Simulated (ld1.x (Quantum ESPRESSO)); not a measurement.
Plane-wave convergence, TM potential for polonium (Po)

```
Element                 : polonium
Generator               : ld1.x (Quantum ESPRESSO) 7.5
Type                    : norm-conserving Troullier–Martins (Kleinman–Bylander form)
Functional              : PBE
Relativity              : scalar-relativistic
Frozen core             : [Xe] 4f14
Valence charge          : 16
Reference configuration : 5d10 6s2 6p4
Partial waves           : 6s (bound): rc 1.90 bohr; 6p (bound): rc 2.45 bohr; 5d (bound): rc 1.70 bohr
Local potential         : all-electron potential smoothed inside 1.40 bohr (lloc = -2)
Core correction         : none
```

The pseudo-atom Hamiltonian at the reference potential is diagonalised in spherical Bessel functions j_l(qr) that vanish at 20 bohr, with q² up to the cutoff. All-electron valence levels (Ry): 6s -1.2430, 6p -0.4132, 5d -2.4423.

Task: How do the lowest levels (Ry) of each channel move with the cutoff, and are there ghosts?

Result:

```tsv
cutoff (Ry)	s #1	s #2	s #3	p #1	d #1	f #1	f #2	Σ f·Δε (mRy)
8	-1.2081	-0.0756	0.0475	-0.4042	-0.3604	0.1110	0.2312	20924.9
18	-2.3738	-1.2266	-0.0496	-0.4128	-1.5232	0.1110	0.2311	9226.0
35	-3.1818	-1.2424	-0.0497	-0.4132	-2.3245	0.1110	0.2311	1179.1
50	-3.1901	-1.2427	-0.0497	-0.4132	-2.4364	0.1110	0.2311	60.1
80	-3.1949	-1.2430	-0.0497	-0.4132	-2.4421	0.1110	0.2311	2.0
120	-3.1950	-1.2430	-0.0497	-0.4132	-2.4423	0.1110	0.2311	0.1
400	-3.1950	-1.2430	-0.0497	-0.4132	-2.4423	0.1110	0.2311	0.0
```

Result: ghost state, extra bound levels that the all-electron valence spectrum of the same l lacks: s at -43.5 eV (a true bound ghost makes a file unfit for plane-wave use); 10 mRy is reached at 60 Ry and 1 mRy at 100 Ry.

Cost: the calculation behind this took 2.6 s of wall time on one thread (processor not recorded).
